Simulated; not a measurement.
`OCC[SiH2]Cl` + HCl → `ClC[SiH2]Cl` + CH₃OH  (substitution at a C–C bond)

Computed with an electronic-structure code on PBE0-D4/def2-TZVP structures; ΔE is electronic, products minus reactants. CBS: MP2 limit from def2 TZ/QZ plus the TZ coupled-cluster correction, frozen cores. This one scheme is used for every species. One conformer a species, not always the lowest.

`OCC[SiH2]Cl`:

Z-matrix (Å, degrees):
```
C
C 1 1.520
O 1 1.412 2 113.0
H 1 1.093 2 110.1 3 -117.6
H 1 1.098 2 110.0 3 124.6
Si 2 1.866 1 114.7 3 175.8
H 2 1.097 1 110.4 3 -62.4
H 2 1.097 1 109.5 3 54.9
H 3 0.961 1 108.3 2 64.0
Cl 6 2.063 2 109.7 1 62.2
H 6 1.482 2 110.9 1 -179.2
H 6 1.484 2 111.5 1 -56.3
```

HCl:

Z-matrix (Å, degrees):
```
Cl
H 1 1.279
```

`ClC[SiH2]Cl`:

Z-matrix (Å, degrees):
```
C
Si 1 1.873
Cl 1 1.787 2 106.4
H 1 1.090 2 112.5 3 -118.2
H 1 1.090 2 112.5 3 118.2
Cl 2 2.058 1 108.5 3 -180.0
H 2 1.479 1 109.9 3 -61.5
H 2 1.479 1 109.9 3 61.5
```

CH₃OH:

```xyz
6

C     0.310   -0.076   -0.158
O    -1.086   -0.091    0.036
H     0.515   -0.673   -1.048
H     0.854   -0.522    0.683
H     0.697    0.935   -0.330
H    -1.290    0.427    0.817
```

```tsv
species	CCSD(T)/CBS(def2) energy (Eh)
`OCC[SiH2]Cl`	-904.39659
HCl	-460.38127
`ClC[SiH2]Cl`	-1249.14529
CH₃OH	-115.61712
```

Question: Work out ΔE.

Answer: ΔE = (-1249.14529) + (-115.61712) − (-904.39659) − (-460.38127) = 0.01545 Eh = +0.42 eV.

Largest T1 diagnostic among the species: 0.010.

The D4 term adds +0.04 eV with B3LYP and +0.02 eV with PBE0; it sums over pairs of atoms, weighted by their polarisabilities, and B3LYP, whose exchange is more repulsive, gets the larger term. Leaving LDA and LC-ωPBE aside and taking each functional with its dispersion term where it has one, the values, not all of them listed here, spread over 0.10 eV, from BLYP-D4 to B97M-V. LDA lies +0.13 eV from PBE without D4. At CCSD(T), def2-SVP lies +0.14 eV from the extrapolated value and def2-TZVPP +0.03 eV.

B3LYP here is the variant with VWN-RPA as its local correlation; programs differ in this.

Wall-clock times of runs on species here (2 to 12 atoms): BLYP-D4/def2-TZVPP single point (4 runs), 0.2 to 4.1 s each; PBE0-D4/def2-TZVPP single point (4 runs), 0.2 to 7.5 s each; LC-wPBE/def2-TZVPP single point (2 runs), 4.3 to 6.5 s each; B97M-V/def2-TZVPP single point (4 runs), 0.7 to 16 s each; CCSD(T)/def2-TZVPP single point (4 runs), 0.25 s to 3.7 min each; PBE0-D4/def2-TZVP vibrational analysis (4 runs), 1.5 s to 4 min each. They ran on 2 to 4 threads of Arm Neoverse V1 or Intel Xeon Platinum 8259CL (where recorded). Some hosts were shared, so the times are rough. The program was a development build.
